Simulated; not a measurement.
Reactions of `COC(C)=O`.

Calculated with an electronic-structure code (gas phase, PBE0-D4/def2-TZVP geometries, no zero-point term in ΔE). CCSD(T)/CBS adds triple-zeta CCSD(T) − MP2 to the extrapolated MP2 energy (def2 sets, frozen cores). This one scheme is used for every species, atoms too. Functionals use def2-TZVPP. Open shells (•) are unrestricted, without spin–orbit coupling. Spin–orbit coupling would lower the free atoms: a little for C, O. For Ga outer-core shells are correlated without core-valence functions, so the limit isn't a true one: a few kJ/mol of doubt a bond, and 10 to 20 or more in all where bonds break to atoms. Scalar relativity is left out up to krypton. Each species was taken in one conformer, which may not be the lowest.

```tsv
reaction	CCSD(T)/CBS(def2) (kJ/mol)
`COC(C)=O` → 3 C• + 6 H• + 2 O•	?
`COC(C)=O` + `C#CN` → `C#CNC(C)=O` + CH₃OH	24
`COC(C)=O` → `COCC=O`	?
`COC(C)=O` → `CC` + `O=C=O`	-59
`COC(C)=O` + H• → `[CH2]OC(C)=O`• + H₂	-9
`COC(C)=O` → `C=COCO`	126
`COC(C)=O` + `F[C](F)F`• → `[CH2]OC(C)=O`• + `FC(F)F`	?
`COC(C)=O` + H₂ → `CC=O` + CH₃OH	26
`COC(C)=O` + `[OH][Ga]([OH])[OH]` → `C[O][Ga]([OH])[OH]` + `CC(=O)O`	20
`COC(C)=O` + `CCCCC` → `CCC(C)CC` + `COC=O`	27
```

Task: Fill in the missing values. (Best estimate.)

Result: Computed: `COC(C)=O` → 3 C• + 6 H• + 2 O•: +4545.7 kJ/mol; `COC(C)=O` → `COCC=O`: +127.6 kJ/mol; `COC(C)=O` + `F[C](F)F`• → `[CH2]OC(C)=O`• + `FC(F)F`: -27.2 kJ/mol.

Largest T1 diagnostic: 0.018, for `O=C=O`.

Wall-clock times of runs on species here (2 to 20 atoms): PBE0-D4/def2-TZVPP single point (19 runs), 0.05 to 5.5 s each on 2 to 4 threads, plus one NVIDIA H100 GPU for 2 of the runs; PBE0-D4/def2-TZVP vibrational analysis (14 runs), 0.15 s to 2.2 min each on 2 to 4 threads. They ran on various AMD EPYC and Arm Neoverse processors (where recorded). Some hosts and some GPUs were shared, and the program was a development build.
